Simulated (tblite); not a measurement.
Parent: `[CH3:1][SiH2:2]/[CH:3]=[C:4](/[Cl:5])[CH:6]=[O:7]` with C1–Si2–C3–C4 -75°, C3–C4–C6–O7 2°, C4H7ClOSi.

Computed geometry: GFN2-xTB, gas phase. One conformer each, not checked by frequencies here.

| coordinate of the parent | value |
| --- | --- |
| C1–Si2 | 1.899 Å |
| Si2–C3 | 1.902 Å |
| C3=C4 | 1.332 Å |
| C4–Cl5 | 1.741 Å |
| C4–C6 | 1.456 Å |
| C6=O7 | 1.207 Å |
| C1–Si2–C3 | 110.7° |
| Si2–C3–C4 | 122.2° |
| C3–C4–Cl5 | 123.8° |
| C3–C4–C6 | 120.7° |
| Cl5–C4–C6 | 115.5° |
| C4–C6–O7 | 122.3° |

Question: How does the shared frame change in `[CH3:1][SiH2:2]/[CH:3]=[C:4](\[Cl:5])[C:6](=[O:7])[O:8][CH:9]=[O:10]` with C1–Si2–C3–C4 74°, C3–C4–C6–O7 3°, C4–C6–O8–C9 179°, C6–O8–C9–O10 0°, C5H7ClO3Si? Atoms pair as C1 = C1, Si2 = Si2, C3 = C3, C4 = C4, Cl5 = Cl5, C6 = C6, O7 = O7 (parent first).

Answer: 
```
   parent   relative  value in the relative  change
   C1–Si2     C1–Si2                1.898 Å  -0.001
   Si2–C3     Si2–C3                1.893 Å  -0.009
    C3=C4      C3=C4                1.333 Å  +0.001
   C4–Cl5     C4–Cl5                1.722 Å  -0.019
    C4–C6      C4–C6                1.481 Å  +0.025
    C6=O7      C6=O7                1.194 Å  -0.013
C1–Si2–C3  C1–Si2–C3                 107.3°    -3.4
Si2–C3–C4  Si2–C3–C4                 124.5°    +2.3
C3–C4–Cl5  C3–C4–Cl5                 121.7°    -2.1
 C3–C4–C6   C3–C4–C6                 121.7°    +1.0
Cl5–C4–C6  Cl5–C4–C6                 116.6°    +1.1
 C4–C6–O7   C4–C6–O7                 124.2°    +1.9
```

Of the parent's bonds, C4–C6 changes most (+0.025 Å). Bonds of the relative outside the shared frame: C6–O8 1.380, O8–C9 1.353, C9=O10 1.183 Å. Point group C1 → C1.

Question: How does the shared frame change in `[CH2:1]=[CH:2][CH2:3][C:4](=[O:5])/[C:6]([Cl:7])=[CH:8]\[SiH2:9][CH3:10]` with C1–C2–C3–C4 113°, C2–C3–C4–O5 -99°, C3–C4–C6–Cl7 4°, C6–C8–Si9–C10 179°, C7H11ClOSi? Atoms pair as C1 = C10, Si2 = Si9, C3 = C8, C4 = C6, Cl5 = Cl7, C6 = C4, O7 = O5 (parent first).

Answer: 
| parent | relative | value in the relative | change |
| --- | --- | --- | --- |
| C1–Si2 | C10–Si9 | 1.909 Å | +0.010 |
| Si2–C3 | Si9–C8 | 1.898 Å | -0.004 |
| C3=C4 | C8=C6 | 1.330 Å | -0.002 |
| C4–Cl5 | C6–Cl7 | 1.742 Å | +0.001 |
| C4–C6 | C6–C4 | 1.467 Å | +0.011 |
| C6=O7 | C4=O5 | 1.216 Å | +0.009 |
| C1–Si2–C3 | C10–Si9–C8 | 102.5° | -8.2 |
| Si2–C3–C4 | Si9–C8–C6 | 120.4° | -1.8 |
| C3–C4–Cl5 | C8–C6–Cl7 | 122.5° | -1.3 |
| C3–C4–C6 | C8–C6–C4 | 119.4° | -1.3 |
| Cl5–C4–C6 | Cl7–C6–C4 | 118.1° | +2.6 |
| C4–C6–O7 | C6–C4–O5 | 118.7° | -3.6 |

Of the parent's bonds, C1–Si2 and C4–C6 change most and about equally (+0.010 to +0.011 Å). Bonds of the relative outside the shared frame: C1=C2 1.319, C2–C3 1.504, C3–C4 1.507 Å. Point group C1 → C1.

Question: How does the shared frame change in `[CH3:1][CH2:2][CH2:3][C:4](=[O:5])/[C:6]([Cl:7])=[CH:8]\[SiH2:9][CH3:10]` with C1–C2–C3–C4 63°, C2–C3–C4–O5 -101°, C3–C4–C6–Cl7 5°, C6–C8–Si9–C10 178°, C7H13ClOSi? Atoms pair as C1 = C10, Si2 = Si9, C3 = C8, C4 = C6, Cl5 = Cl7, C6 = C4, O7 = O5 (parent first).

Answer: 
```tsv
parent	relative	value in the relative	change
C1–Si2	C10–Si9	1.909 Å	+0.010
Si2–C3	Si9–C8	1.898 Å	-0.004
C3=C4	C8=C6	1.330 Å	-0.002
C4–Cl5	C6–Cl7	1.742 Å	+0.001
C4–C6	C6–C4	1.468 Å	+0.012
C6=O7	C4=O5	1.218 Å	+0.011
C1–Si2–C3	C10–Si9–C8	102.5°	-8.2
Si2–C3–C4	Si9–C8–C6	120.5°	-1.7
C3–C4–Cl5	C8–C6–Cl7	122.5°	-1.3
C3–C4–C6	C8–C6–C4	119.3°	-1.4
Cl5–C4–C6	Cl7–C6–C4	118.2°	+2.7
C4–C6–O7	C6–C4–O5	118.3°	-4.0
```

Of the parent's bonds, C4–C6 and C6–O7 change most and about equally (+0.011 to +0.012 Å). Bonds of the relative outside the shared frame: C1–C2 1.523, C2–C3 1.538, C3–C4 1.501 Å. Point group C1 → C1.

Question: How does the shared frame change in `[CH3:1][CH2:2][O:3][C:4](=[O:5])/[C:6]([Cl:7])=[CH:8]/[SiH2:9][CH3:10]` with C1–C2–O3–C4 -81°, C2–O3–C4–O5 -3°, O3–C4–C6–Cl7 2°, C6–C8–Si9–C10 -177°, C6H11ClO2Si? Atoms pair as C1 = C10, Si2 = Si9, C3 = C8, C4 = C6, Cl5 = Cl7, C6 = C4, O7 = O5 (parent first).

Answer: 
```
   parent    relative  value in the relative  change
   C1–Si2     C10–Si9                1.896 Å  -0.003
   Si2–C3      Si9–C8                1.888 Å  -0.014
    C3=C4       C8=C6                1.330 Å  -0.002
   C4–Cl5      C6–Cl7                1.720 Å  -0.021
    C4–C6       C6–C4                1.487 Å  +0.031
    C6=O7       C4=O5                1.207 Å   0.000
C1–Si2–C3  C10–Si9–C8                 107.4°    -3.3
Si2–C3–C4   Si9–C8–C6                 123.1°    +0.9
C3–C4–Cl5   C8–C6–Cl7                 121.2°    -2.6
 C3–C4–C6    C8–C6–C4                 122.6°    +1.9
Cl5–C4–C6   Cl7–C6–C4                 116.2°    +0.7
 C4–C6–O7    C6–C4–O5                 122.6°    +0.3
```

Of the parent's bonds, C4–C6 changes most (+0.031 Å). Bonds of the relative outside the shared frame: C1–C2 1.522, C2–O3 1.427, O3–C4 1.329 Å. Point group C1 → C1.

Cost: 5 timed runs behind this (GFN2-xTB geometry optimisation; inputs of 14 to 23 atoms) took 0.64 to 3.1 s of wall time each (median 2.8 s), on one thread of Arm Neoverse N1. The hosts were shared with other jobs.
